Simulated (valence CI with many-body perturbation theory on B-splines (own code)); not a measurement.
**Ts⁷⁶⁺ in three bases**

Calculated by relativistic CI+MBPT: five valence electrons over a frozen Dirac-Fock core [Kr], a basis of 7 s, 7 p, 8 d, 6 f, 4 g, 1 h functions for each j, with the one-electron correlation potential Σ1, the two-electron term Σ2, the three-electron term Σ3, Breit, model QED; selected CI, second order for the rest, scaled by the run's own slope (own B-spline code, finite nucleus).

No measured spectrum was set against this ion. As an estimate, large intervals hold to a few tenths of a per cent, small ones and those within an open d or f shell to about a per cent. The list stops below the first excitations out of the core. Only levels of the ground parity were solved; by the run's estimate the other parity begins above the list, which can be wrong where configurations are misplaced. The start configuration was taken from a lighter ion of the sequence.

The reference run has the lowest level (4d3/2^4 4d5/2) J=5/2 and an ionisation energy of 6035.18 eV. Its largest variational space holds 19999 state functions.

Levels are named by their leading jj configuration (3d3/2^4 stands for four electrons in 3d with j = 3/2), which in mixed levels can hold well under half, so a name can repeat and another be missing. Letters in brackets count levels of one name in rising energy.

Changed runs:
A. basis 6 s, 6 p, 5 d, 5 f, 1 g
B. basis 5 s, 5 p, 4 d, 4 f

Excitation energies of the reference run in cm⁻¹, and shifts in cm⁻¹:

```json
{"Level": "(4d3/2^3 4d5/2^2) J=5/2 [a]", "Reference": "1492680", "A": "-312", "B": "-804"}
{"Level": "(4d3/2^3 4d5/2^2) J=7/2 [a]", "Reference": "1557350", "A": "-154", "B": "+38"}
{"Level": "(4d3/2^3 4d5/2^2) J=11/2", "Reference": "1568460", "A": "-25", "B": "+76"}
{"Level": "(4d3/2^3 4d5/2^2) J=3/2 [a]", "Reference": "1570300", "A": "-144", "B": "-4.6"}
{"Level": "(4d3/2^3 4d5/2^2) J=9/2", "Reference": "1602310", "A": "-66", "B": "+573"}
{"Level": "(4d3/2^3 4d5/2^2) J=5/2 [b]", "Reference": "1627840", "A": "-20", "B": "+1007"}
{"Level": "(4d3/2^3 4d5/2^2) J=7/2 [b]", "Reference": "1649990", "A": "+11", "B": "+1043"}
{"Level": "(4d3/2^3 4d5/2^2) J=1/2", "Reference": "1662140", "A": "-27", "B": "+1275"}
{"Level": "(4d3/2^3 4d5/2^2) J=3/2 [b]", "Reference": "1770040", "A": "+147", "B": "+1861"}
{"Level": "Ionisation energy (eV)", "Reference": "6035.18", "A": "-0.08", "B": "-0.24"}
```

Run times: 3 timed runs behind this took 38 to 73 s of wall time each, on one thread of Arm Neoverse V1. The hosts were shared, so the times are rough.
